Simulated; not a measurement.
Reactions of `NC(=O)[SiH2]Cl`.

Program: an electronic-structure code. Geometries: PBE0-D4/def2-TZVP. ΔE: electronic, gas phase. CBS: MP2 limit from def2 TZ/QZ plus the TZ coupled-cluster correction, frozen cores. This one scheme is used for every species, atoms too. DFT in def2-TZVPP. B3LYP here is the variant with VWN-RPA as its local correlation; programs differ in this. No spin–orbit coupling; open shells (•) take unrestricted orbitals. Spin–orbit coupling would lower the free atoms: a little for C, Cl, O, Si. One conformer a species, not always the lowest.

```json
{"reaction": "`NC(=O)[SiH2]Cl` + `C[SiH3]` → `C[SiH2]C(N)=O` + `[SiH3]Cl`", "ωB97M-V (eV)": "0.05", "PBE-D4 (eV)": "0.08", "B3LYP-D4 (eV)": "0.07", "MP2/CBS(def2) (eV)": "0.06", "CCSD(T)/CBS(def2) (eV)": "0.05"}
{"reaction": "`NC(=O)[SiH2]Cl` + `O[SiH2]S` → `O[SiH2]S[SiH2]Cl` + `NC=O`", "ωB97M-V (eV)": "-0.79", "PBE-D4 (eV)": "-0.76", "B3LYP-D4 (eV)": "-0.78", "MP2/CBS(def2) (eV)": "-0.88", "CCSD(T)/CBS(def2) (eV)": "-0.80"}
{"reaction": "`NC(=O)[SiH2]Cl` + `C[SiH](N)Cl` → `C[SiH](Cl)N[SiH2]Cl` + `NC=O`", "ωB97M-V (eV)": "-0.80", "PBE-D4 (eV)": "-0.68", "B3LYP-D4 (eV)": "-0.80", "MP2/CBS(def2) (eV)": "-0.85", "CCSD(T)/CBS(def2) (eV)": "-0.81"}
{"reaction": "`NC(=O)[SiH2]Cl` → C• + Cl• + 4 H• + N• + O• + Si•", "ωB97M-V (eV)": "34.55", "PBE-D4 (eV)": "35.43", "B3LYP-D4 (eV)": "34.38", "MP2/CBS(def2) (eV)": "35.20", "CCSD(T)/CBS(def2) (eV)": "34.31"}
{"reaction": "`NC(=O)[SiH2]Cl` + `CCOC=O` → `O=COC[SiH2]Cl` + `CC(N)=O`", "ωB97M-V (eV)": "-0.07", "PBE-D4 (eV)": "-0.01", "B3LYP-D4 (eV)": "-0.04", "MP2/CBS(def2) (eV)": "-0.05", "CCSD(T)/CBS(def2) (eV)": "-0.05"}
{"reaction": "`NC(=O)[SiH2]Cl` + `F[Si](F)(S)Cl` → `F[Si](F)(Cl)S[SiH2]Cl` + `NC=O`", "ωB97M-V (eV)": "-0.75", "PBE-D4 (eV)": "-0.72", "B3LYP-D4 (eV)": "-0.75", "MP2/CBS(def2) (eV)": "-0.82", "CCSD(T)/CBS(def2) (eV)": "-0.75"}
{"reaction": "`NC(=O)[SiH2]Cl` + CH₃NH₂ → `CNC(=O)[SiH2]Cl` + NH₃", "ωB97M-V (eV)": "-0.23", "PBE-D4 (eV)": "-0.25", "B3LYP-D4 (eV)": "-0.24", "MP2/CBS(def2) (eV)": "-0.29", "CCSD(T)/CBS(def2) (eV)": "-0.27"}
{"reaction": "`NC(=O)[SiH2]Cl` + `N[SiH3]` → `[SiH3]N[SiH2]Cl` + `NC=O`", "ωB97M-V (eV)": "-0.84", "PBE-D4 (eV)": "-0.72", "B3LYP-D4 (eV)": "-0.83", "MP2/CBS(def2) (eV)": "-0.88", "CCSD(T)/CBS(def2) (eV)": "-0.85"}
{"reaction": "`NC(=O)[SiH2]Cl` + CH₄ → `C[SiH2]C(N)=O` + HCl", "ωB97M-V (eV)": "1.09", "PBE-D4 (eV)": "1.08", "B3LYP-D4 (eV)": "1.12", "MP2/CBS(def2) (eV)": "1.14", "CCSD(T)/CBS(def2) (eV)": "1.08"}
{"reaction": "`NC(=O)[SiH2]Cl` + CH₃OH → `CO[SiH2]Cl` + `NC=O`", "ωB97M-V (eV)": "-1.19", "PBE-D4 (eV)": "-1.02", "B3LYP-D4 (eV)": "-1.18", "MP2/CBS(def2) (eV)": "-1.22", "CCSD(T)/CBS(def2) (eV)": "-1.18"}
```

Largest T1 diagnostic: 0.016, for `NC=O`.

Wall-clock times of runs on species here (2 to 13 atoms): PBE-D4/def2-TZVPP single point (23 runs), 0.25 to 6.5 s each on 2 to 4 threads, plus one NVIDIA H100 GPU for 3 of the runs; PBE0-D4/def2-TZVPP single point (23 runs), 0.2 to 8 s each on 2 to 4 threads, plus one NVIDIA H100 GPU for 3 of the runs; B97M-V/def2-TZVPP single point (17 runs), 0.7 to 18 s each on 2 to 4 threads; wB97M-V/def2-TZVPP single point (23 runs), 0.8 to 21 s each on 2 to 4 threads, plus one NVIDIA H100 GPU for 3 of the runs; PBE0-D4/def2-TZVP relaxation (23 runs), 0.65 to 61 s each on 2 to 4 threads, plus one NVIDIA H100 GPU for 5 of the runs; PBE0-D4/def2-TZVP vibrational analysis (17 runs), 1.5 s to 4.7 min each on 2 to 4 threads, plus one NVIDIA H100 GPU for one of the runs. They ran on various AMD EPYC and Arm Neoverse processors (where recorded). Some hosts and some GPUs were shared, and the program was a development build.
